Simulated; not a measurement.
Species: P+. Configuration: [Ne] 3s2 3p2 (the NIST ground configuration). Calculated with a radial shooting solver on a logarithmic mesh with Libxc functionals: scalar-relativistic Kohn-Sham, BLYP, spin-polarised, spherical densities, finite nucleus; open shells are filled with parallel spins first; Fermi nuclear charge, rms radius 3.1889 fm.

Radial electron density D(r) = 4 pi r^2 rho(r):

r (bohr)  D(r) (e/bohr)   spin D(r)
0.005434         0.7143  -0.0000368
0.006176         0.9010  -0.0000457
0.006963          1.117  -0.0000557
0.007851          1.381  -0.0000673
0.008923          1.724  -0.0000813
0.01006           2.115  -0.0000957
0.01134           2.584   -0.000110
0.01289           3.181   -0.000125
0.01454           3.844   -0.000134
0.01639           4.616   -0.000134
0.01863           5.568   -0.000116
0.021             6.583  -0.0000683
0.02368           7.714   0.0000274
0.02691           9.034    0.000215
0.03035           10.35    0.000517
0.03421           11.72     0.00100
0.03889           13.16     0.00183
0.04384           14.43     0.00303
0.04943           15.54     0.00481
0.05618           16.46     0.00764
0.06335           16.98      0.0115
0.07142           17.11      0.0169
0.08118           16.78      0.0248
0.09153           16.05      0.0350
0.1032            15.00      0.0482
0.1173            13.68      0.0663
0.1322            12.46      0.0871
0.1491            11.48       0.112
0.1695            10.92       0.141
0.1911            10.97       0.169
0.2154            11.61       0.196
0.2448            12.78       0.218
0.2761            14.08       0.228
0.3113            15.24       0.223
0.3538            15.94       0.199
0.3989            15.82       0.159
0.4497            14.84       0.107
0.5111            12.94      0.0489
0.5763            10.63     0.00684
0.6498            8.162    -0.00630
0.7385            5.769      0.0287
0.8327            4.037       0.118
0.9388            2.922       0.262
1.067             2.367       0.466
1.203             2.268       0.682
1.356             2.358       0.885
1.542             2.433        1.04
1.738             2.353        1.09
1.96              2.094        1.04
2.228             1.672       0.888
2.511             1.226       0.695
2.832            0.8149       0.492
3.218            0.4703       0.304
3.629            0.2508       0.173
4.091            0.1187      0.0872
4.65            0.04633      0.0363
5.243           0.01653      0.0137
5.911          0.005038     0.00438
6.719          0.001170     0.00106
7.575         0.0002431    0.000228

D(r) has 3 maxima, at r = 0.0697, 0.368, 1.55 bohr, and minima at 0.178, 1.18 bohr, inside which lie 2.19, 10.41 electrons.

Timing: the calculation behind this took 0.12 s (wall time) on one thread (processor not recorded).
